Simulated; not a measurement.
Basis sets compared for Cr(OAc)3 (C6H9CrO6). Charge 0, multiplicity 4. Geometry PBE-D4/def2-SVP. The program on 2 threads of AMD EPYC 7R13 on a shared host and a share (18 GiB) of an NVIDIA H100 80GB HBM3; times are rough, and most runs start from earlier orbitals.

Cartesian coordinates in Å:
```
Cr -0.001 -0.022 -0.012
O -0.209 -0.029 -2.018
C -0.968 1.001 -1.913
C -1.546 1.672 -3.122
O -1.187 1.446 -0.729
H -1.751 0.925 -3.911
H -0.802 2.392 -3.519
H -2.462 2.229 -2.853
O 1.539 -1.299 0.248
C 2.344 -0.307 0.117
C 3.826 -0.484 0.241
O 1.820 0.845 -0.097
H 4.126 -1.476 -0.143
H 4.101 -0.438 1.316
H 4.357 0.327 -0.290
O -1.571 -1.148 0.568
C -1.379 -0.743 1.771
C -2.279 -1.169 2.891
O -0.400 0.063 1.965
H -2.628 -2.205 2.726
H -3.170 -0.508 2.902
H -1.759 -1.073 3.861
```

Single mean-field runs in def2-TZVP are fitted with def2-universal-jkfit.

Binding counts from free atoms (Cr septet, O triplet, C triplet, H doublet) in the same basis, without a counterpoise term.

```tsv
level	functions	energy (Eh)	HOMO (eV)	LUMO (eV)	binding per atom (eV)	wall time
HF/STO-3G	87	-1705.4748	-8.57	7.61	3.77	1.8 s
PBE-D4/def2-SVP	244	-1728.4960	-5.50	-2.74	4.91	3.7 s
PBE0-D4/def2-SVP	244	-1728.5041	-8.25	-1.94	4.71	4.1 s
```

(1) Estimate the rows for HF/def2-TZVP, PBE-D4/def2-TZVP (with forces), PBE0-D4/def2-TZVP.

Results:

(1) 
```
                         level  functions  energy (Eh)  HOMO (eV)  LUMO (eV)  binding per atom (eV)  wall time
                  HF/def2-TZVP        471   -1725.4654     -12.65       2.61                   3.20      3.5 s
PBE-D4/def2-TZVP (with forces)        471   -1729.4388      -5.43      -2.67                   4.84      4.5 s
             PBE0-D4/def2-TZVP        471   -1729.4448      -8.13      -1.62                   4.66      4.5 s
```
